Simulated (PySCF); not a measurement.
C2H4N2OSi, SMILES O[SiH]1N=CC=N1. Heavy atoms are numbered as in [OH:1][SiH:2]1[N:3]=[CH:4][CH:5]=[N:6]1. Hydrogens are named by the atom that carries them.

Geometry optimised at r2SCAN-D4/def2-SVP. This is a generated structure with no PubChem entry under its InChIKey; it may be hypothetical. The values are those of a single conformer.

Calculation: PBE/def2-TZVP in PySCF.

Atomic charges (e), one atom of each kind:

```json
[
 {"atom": "O1 (OH)", "Mulliken": "-0.47", "Löwdin": "-0.08", "meta-Löwdin": "-0.70"},
 {"atom": "Si2 (SiH)", "Mulliken": "0.51", "Löwdin": "0.10", "meta-Löwdin": "1.10"},
 {"atom": "N3", "Mulliken": "-0.22", "Löwdin": "0.03", "meta-Löwdin": "-0.45"},
 {"atom": "C4 (CH)", "Mulliken": "-0.06", "Löwdin": "-0.25", "meta-Löwdin": "0.00"},
 {"atom": "H on O1", "Mulliken": "0.32", "Löwdin": "0.18", "meta-Löwdin": "0.36"},
 {"atom": "H on Si2", "Mulliken": "-0.02", "Löwdin": "-0.02", "meta-Löwdin": "-0.09"},
 {"atom": "H on C4", "Mulliken": "0.11", "Löwdin": "0.13", "meta-Löwdin": "0.12"}
]
```

Computed Mayer and Wiberg (Löwdin basis) orders of the bonds:
```csv
bond,Mayer,Wiberg
O1–Si2,1.28,1.73
Si2–N3,0.99,1.16
N3–C4,1.97,2.32
C4–C5,0.96,1.19
Si2–N6,0.99,1.16
C5–N6,1.97,2.32
```
